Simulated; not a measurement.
Reactions of C2H5FO2Si, SMILES `O=COC(F)[SiH3]`.

Gas-phase electronic energies from the program, PBE0-D4/def2-TZVP geometries. CBS: MP2 limit from def2 TZ/QZ plus the TZ coupled-cluster correction, frozen cores. This one scheme is used for every species. DFT in def2-TZVPP. Elements past krypton have def2 core potentials. For Sn, Te outer-core shells are correlated without core-valence functions, which leaves a few kJ/mol of doubt a bond. One conformer a species, not always the lowest.

```tsv
reaction	r2SCAN-D4 (kJ/mol)	ωB97X-V (kJ/mol)	PBE0-D4 (kJ/mol)	CCSD(T)/CBS(def2) (kJ/mol)
`O=COC(F)[SiH3]` + H₂Te → `FC([SiH3])[TeH]` + `O=CO`	-27	-19	-30	-34
`O=COC(F)[SiH3]` + `[CH3][AlH][TeH]` → `[CH3][AlH][Te][SiH3]` + `O=COCF`	-92	-88	-97	-95
`O=COC(F)[SiH3]` + `OCS` → `O=COCS` + `OC(F)[SiH3]`	-19	-19	-18	-17
`O=COC(F)[SiH3]` + H–F → `FC(F)[SiH3]` + `O=CO`	-8	-6	-5	5
`O=COC(F)[SiH3]` + `[OH][Sn][O][SiH3]` → `[SiH3][O][Sn][O][SiH3]` + `O=COCF`	-128	-131	-126	-134
`O=COC(F)[SiH3]` + `CC(=N)Cl` → `C/C(Cl)=N\[SiH3]` + `O=COCF`	-60	-58	-60	-60
`O=COC(F)[SiH3]` + `C[O][Al]([OH])[OH]` → `C[O][Al]([OH])[O][SiH3]` + `O=COCF`	-135	-135	-130	-137
`O=COC(F)[SiH3]` + `NBN` → `NBNC=O` + `OC(F)[SiH3]`	-1	0	-4	0
`O=COC(F)[SiH3]` + `C=C[Si](O)(O)O` → `C=C[Si](O)(O)O[SiH3]` + `O=COCF`	-129	-130	-125	-133
`O=COC(F)[SiH3]` + `[SH][SnH3]` → `[SiH3][S][SnH3]` + `O=COCF`	-93	-90	-95	-95
```

Largest T1 diagnostic: 0.016, for `[OH][Sn][O][SiH3]`.

Wall-clock times of runs on species here: PBE0-D4/def2-TZVP vibrational analysis (20 runs), 1.2 s to 4.6 min each. They ran on 2 to 4 threads of various AMD EPYC, Arm Neoverse and Intel Xeon processors (where recorded), plus one NVIDIA H100 GPU for 2 of the runs. Some shared hosts and GPUs; development build.
